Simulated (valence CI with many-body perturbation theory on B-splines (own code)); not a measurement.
Valence orbitals of Ts101+

Method: relativistic CI+MBPT: six valence electrons over a frozen Dirac-Fock core [Ne], radial functions for each j: 9 s, 9 p, 8 d, 6 f, 3 g, 1 h, with the one-electron correlation potential Σ1 (screened to all orders), the two-electron term Σ2, the three-electron term Σ3, Breit, model QED; selected single and double excitations, second order for the rest, scaled by the run's own slope (own B-spline code, finite nucleus).

The last digits are not significant, and no measured levels were compared; by estimate large intervals hold to a few tenths of a per cent, small ones and those within an open d or f shell to about a per cent. Among the levels kept, up to 1800 cm⁻¹ of a level comes from second order outside the variational space, and about a tenth of that is noise between levels of different J, which matters for small intervals. The start configuration was taken from a lighter ion of the sequence.

These are the spectroscopic orbitals of the CI (the correlating ones are not listed), shaped by the core and the other valence electrons. h is the expectation value of the core's Dirac-Fock operator, without the valence repulsion; Σ1 is computed up to l = 3 at one energy for each symmetry, that of its lowest orbital but kept below the first core excitation, so for empty shells it is not the orbital's own correlation shift; Breit and QED include the response of the core, and the two lowest orbitals of each symmetry also the frequency dependence of Breit exchange, which makes a step in that column.

```tsv
Orbital	h (hartree)	Σ1 (cm⁻¹)	Breit (cm⁻¹)	QED (cm⁻¹)	⟨r⟩ (bohr)
3s1/2	-848.97	-11130	304784	244495	0.09394
4s1/2	-448.07	-3618	110732	93861	0.1810
5s1/2	-275.06	-1633	50789	44762	0.2980
6s1/2	-185.56	-880	27764	24722	0.4442
3p1/2	-838.2	-16010	516753	75969	0.08587
4p1/2	-443.73	-5264	188263	28426	0.1739
5p1/2	-272.94	-2400	84302	13522	0.2915
6p1/2	-184.37	-1300	46134	7463	0.4385
3p3/2	-690.21	-8292	167123	65862	0.1076
4p3/2	-383.84	-3108	66920	27055	0.2034
5p3/2	-243.23	-1504	41718	13541	0.3290
6p3/2	-167.58	-844	23673	7720	0.4838
3d3/2	-677.68	-12111	168249	1364	0.09038
4d3/2	-379.01	-3645	64896	1786	0.1877
5d3/2	-240.87	-1660	31841	1148	0.3143
3d5/2	-652.13	-8045	78510	10974	0.09605
4d5/2	-367.98	-2365	28758	5473	0.1947
5d5/2	-235.2	-1078	14793	2969	0.3229
4f5/2	-365.77	-2334	5680	-1331	0.1680
5f5/2	-234.07	-1165	3978	-645	0.2969
4f7/2	-360.99	-1981	2277	1085	0.1716
5f7/2	-231.6	-975	1561	589	0.3010
5g7/2	-231.35		121	-397	0.2637
5g9/2	-229.93		41.1	309	0.2663
```

Among the shells of the start configuration 3s2 3p4, Σ1 is largest in size for 3p1/2, where it is 0.0087 % of h.

Lowest root of each symmetry, sizes in configuration state functions:

| J | Parity | Roots | Reference | Variational | Second order | Change by selected CI (cm⁻¹) | Change by second order (cm⁻¹) |
| --- | --- | --- | --- | --- | --- | --- | --- |
| 0 | even | 6 | 18 | 55313 | 225619 | -71895 | -4 |
| 1 | even | 9 | 32 | 59570 | 795738 | -89412 | -888 |
| 2 | even | 12 | 47 | 59999 | 1319500 | -64954 | -498 |
| 3 | even | 6 | 35 | 56119 | 1325399 | -84776 | -1343 |
| 4 | even | 5 | 26 | 59997 | 1268022 | -89812 | -835 |
| 0 | odd | 3 | 31 | 35645 | 176117 | -72891 | -9 |
| 1 | odd | 7 | 81 | 58652 | 653172 | -72250 | -254 |
| 2 | odd | 7 | 102 | 54741 | 1003023 | -71115 | -734 |
| 3 | odd | 5 | 95 | 53711 | 1074450 | -72857 | -553 |
| 4 | odd | 3 | 68 | 54707 | 936365 | -68677 | -307 |
| 5 | odd | 1 | 38 | 48622 | 628690 | -54989 | -70 |

The calculation behind this needed 6.5 min (wall time) on one thread of Intel Xeon at 2.3 GHz. The host was shared, so the time is rough.
